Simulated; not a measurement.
Ideal-gas functions of `[F][Mg][O][SiH3]` at 298.15 K and 1 bar, from a frequency run at PBE0-D4/def2-TZVP.

Molar mass 90.41 g/mol, point group C3v (symmetry number 3), electronic degeneracy 1, moments of inertia 5.852, 366.201, 366.201 u Å². Harmonic wavenumbers (cm⁻¹, unscaled): 60, 60, 163, 163, 411, 733, 733, 788, 957, 958, 998, 1110, 2186, 2186, 2198.

Use S(trans) = R[1.5 ln M + 2.5 ln T − 1.1517]; rotational temperatures θ = 24.2544 K / I; S(rot) = R[ln(√π/σ · √(T³/θAθBθC)) + 1.5]; for each mode x = 1.438777 ν̃/T, S = R[x/(eˣ − 1) − ln(1 − e⁻ˣ)] and H = RT x/(eˣ − 1); 1 cm⁻¹ = 0.0119627 kJ/mol; R = 8.31446 J/(mol·K).

Task: By hand: the entropy, in J/(mol·K).

Result: Translation 165.0. Rotation: θ = 4.1446, 0.0662, 0.0662 K, giving 95.8. Vibration, mode by mode: 18.65, 18.65, 10.52, 10.52, 3.86, 1.13, 1.13, 0.91, 0.47, 0.46, 0.39, 0.25, 0.00, 0.00, 0.00, in all 66.9. Electronic 0.0. Sum 327.7 J/(mol·K).

Task: By hand: H − E and G − E in kJ/mol, counted from the electronic energy.

Result: Zero-point energy ½ × 13704 × 0.0119627 = 82.0; thermal vibration 9.5; translation, rotation and pV give 4 RT = 9.9. H − E = 101.4 kJ/mol, and G − E = 101.4 − 298.15 × 327.7/1000 = 3.7 kJ/mol.

Vibration gives 20 % of the entropy, 37.3 J/(mol·K) of it from the modes under 150 cm⁻¹: soft modes count most, and the harmonic formula is weakest for them. The sum counts one conformer and one mirror image; others add a mixing term.

Wall-clock times of runs on this molecule (7 atoms): PBE0-D4/def2-TZVP relaxation, 17 s; PBE0-D4/def2-TZVP vibrational analysis, 75 s. They ran on 2 threads (processor not recorded). The program was a development build.
